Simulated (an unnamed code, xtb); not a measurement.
**Relative energy of two structures of C2H10AlGeN**

Structure X is a singlet given by its coordinates and structure Y is a singlet given by its coordinates. Both are isolated molecules in the gas phase, relaxed with B3LYP-D3(BJ)/def2-SVP.

X (Å):

```
atom    x (Å)    y (Å)    z (Å)
   C  -0.6915   0.7437  -2.1596
   C   1.7971   1.4936   0.0122
  Al   0.0574   0.6478  -0.3476
  Ge   3.3372   0.2771  -0.0542
   N  -1.2371   1.8951  -1.3047
   H  -2.2452   1.8586  -1.1561
   H  -0.9990   2.8239  -1.6516
   H  -1.5099   0.1089  -2.5220
   H  -0.1215   1.1403  -3.0099
   H  -0.7199  -0.1971   0.7480
   H   1.7952   1.9592   1.0135
   H   1.9927   2.2974  -0.7198
   H   4.6638   0.9927   0.3013
   H   3.1504  -0.8957   0.9375
   H   3.4878  -0.3235  -1.4725
```

Close contacts (Å): C1–Al3 1.96, C1–N5 1.53, C2–Al3 1.97, C2–Ge4 1.96, Al3–N5 2.04, C1–H8 1.10, C1–H9 1.10, C2–H11 1.10, C2–H12 1.10, Al3–H10 1.59, Ge4–H13 1.55, Ge4–H14 1.55, Ge4–H15 1.55, N5–H6 1.02, N5–H7 1.02.

Y (Å):

```xyz
15

C    -0.7276   -1.3836   -1.5498
C     1.4941    0.7047   -0.0218
Al   -0.2846   -0.1293   -0.1025
Ge   -1.8129    0.4444    1.7618
N     0.5233    1.6120   -0.7829
H    -1.7265   -1.1832   -1.9735
H    -0.7391   -2.4260   -1.1860
H     0.0042   -1.3383   -2.3751
H    -1.7905   -0.5498    2.9534
H    -3.3099    0.5677    1.3677
H    -1.4475    1.8227    2.3881
H     2.3134    0.3886   -0.6808
H     1.8968    1.2171    0.8605
H     0.3512    2.5080   -0.3279
H     0.7850    1.7883   -1.7527
```

Close contacts (Å): C1–Al3 1.97, C2–Al3 1.97, C2–N5 1.53, Al3–Ge4 2.48, Al3–N5 2.04, C1–H6 1.10, C1–H7 1.10, C1–H8 1.10, C2–H12 1.10, C2–H13 1.10, Ge4–H9 1.55, Ge4–H10 1.55, Ge4–H11 1.56, N5–H14 1.02, N5–H15 1.02.

Runs give these differences E(Y) − E(X): GFN2-xTB −1.2 kcal/mol; HF/STO-3G −12.8 kcal/mol (at GFN2-xTB geometries); r2SCAN-D4/def2-SVP −10.7 kcal/mol (at GFN2-xTB geometries).

Estimate E(Y) − E(X) at the level CCSD(T)/def2-SVP + ΔMP2/def2-TZVPP.

Calculated at CCSD(T)/def2-SVP + ΔMP2/def2-TZVPP: E(Y) − E(X) = −9.2 kcal/mol, so structure Y lies lower.

Level by level:

```csv
level,geometry,E(Y) − E(X) (kcal/mol),departure from the last row (kcal/mol),"job, with rough time for the two"
GFN2-xTB,GFN2-xTB,−1.2,+8.0,optimisation
HF/STO-3G,GFN2-xTB,−12.8,−3.7,"single point, 0.66 s"
r2SCAN-D4/def2-SVP,GFN2-xTB,−10.7,−1.5,"single point, 7.2 s"
B3LYP-D3(BJ)/def2-SVP,B3LYP-D3(BJ)/def2-SVP,−10.2,−1.0,"optimisation, 3.7 min"
HF/def2-SVP,B3LYP-D3(BJ)/def2-SVP,−7.5,+1.7,part of the CCSD(T) run
MP2/def2-SVP,B3LYP-D3(BJ)/def2-SVP,−7.7,+1.4,part of the CCSD(T) run
CCSD(T)/def2-SVP,B3LYP-D3(BJ)/def2-SVP,−8.7,+0.5,single point
CCSD(T)/def2-SVP + ΔMP2/def2-TZVPP,B3LYP-D3(BJ)/def2-SVP,−9.2,,"single point, 2.1 min"
```

None of the levels shown reverses the order. The largest departure from CCSD(T)/def2-SVP + ΔMP2/def2-TZVPP is that of GFN2-xTB, 8.0 kcal/mol. The last row adds to CCSD(T) the change of the MP2 difference between the two basis sets, here −0.5 kcal/mol.

With thermal terms from frequencies at re-optimised GFN2-xTB minima (ideal gas, soft modes damped towards free rotors, one conformer each, 298.15 K, 1 atm): the zero-point term adds +1.3 kcal/mol; ΔH is −7.2 and ΔG −8.7 kcal/mol.

The correlated steps freeze 17 core orbitals; the filled d shell of Ge is correlated, in a basis made for valence electrons. Run with the unnamed code, xtb 6.7.1; the last row on 2 threads of Arm Neoverse V1 on a shared host.
